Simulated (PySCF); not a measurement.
PySCF input file for In(H)2(Me)(PH3) (CH8InP), SMILES P.[CH3][InH2] (of its parts, which are bonded in the computed structure), neutral, multiplicity 1, C-PCM-B3LYP/def2-SVP. Geometry optimised at B3LYP-D3(BJ)/def2-SVP. The structure was generated by enumeration; whether it is a known compound was not checked. The def2 effective core potentials stand for the cores of In; spin–orbit coupling is left out.

```python
import numpy as np
from pyscf import gto, scf, dft
from pyscf.solvent import pcm

mol = gto.M(
    atom='''
    In   -0.47930601   -0.12922213    0.51041451
    H     0.17457795   -1.50631560    1.36900695
    H    -1.98559843   -0.31232330   -0.36071384
    C     0.28397210    1.88324769    0.94537738
    H    -0.22082000    2.27926222    1.84089603
    H     0.08438796    2.57062871    0.10949210
    H     1.36585543    1.86090564    1.14528139
    P     1.17409557   -0.53299597   -1.83670914
    H     2.58953331   -0.49142150   -1.71617295
    H     1.06649008    0.36426255   -2.93351668
    H     1.09630234   -1.73766132   -2.58621125
    ''',
    basis='def2-SVP',
    ecp={'In': 'def2-svp'},
    charge=0,
    spin=0,
    max_memory=1600,
    verbose=3,
)
mf = dft.RKS(mol, xc='b3lyp').density_fit(auxbasis='def2-universal-jkfit')
mf.grids.level = 3
mf.conv_tol = 1e-9
mf.max_cycle = 100
mf.kernel()
res = {}
for name, eps in {'water': 78.355, 'methanol': 32.613, 'chlorobenzene': 5.6968}.items():
    s = mf.PCM()
    s.with_solvent.method, s.with_solvent.eps, s.with_solvent.lebedev_order = 'C-PCM', eps, 29
    s.kernel(mf.make_rdm1())
    res[name] = (s.e_tot, eps, s.dip_moment(), s.mo_energy, s.converged)
    print(f'{name}: electrostatic solvation free energy {(s.e_tot - mf.e_tot) * 627.509474:.3f} kcal/mol')
```

Program output:

```
converged SCF energy = -574.310966332546

WARN: PCM is an experimental feature. It is still in testing.
Features and APIs may be changed in the future.

converged SCF energy = -574.319604197351
Dipole moment(X, Y, Z, Debye):  2.88326,  0.16910, -3.48818
water: electrostatic solvation free energy -5.420 kcal/mol

WARN: PCM is an experimental feature. It is still in testing.
Features and APIs may be changed in the future.

converged SCF energy = -574.319417018032
Dipole moment(X, Y, Z, Debye):  2.86594,  0.16296, -3.47079
methanol: electrostatic solvation free energy -5.303 kcal/mol

WARN: PCM is an experimental feature. It is still in testing.
Features and APIs may be changed in the future.

converged SCF energy = -574.317953058285
Dipole moment(X, Y, Z, Debye):  2.73397,  0.11797, -3.33701
chlorobenzene: electrostatic solvation free energy -4.384 kcal/mol
```

Self-consistency was reached.
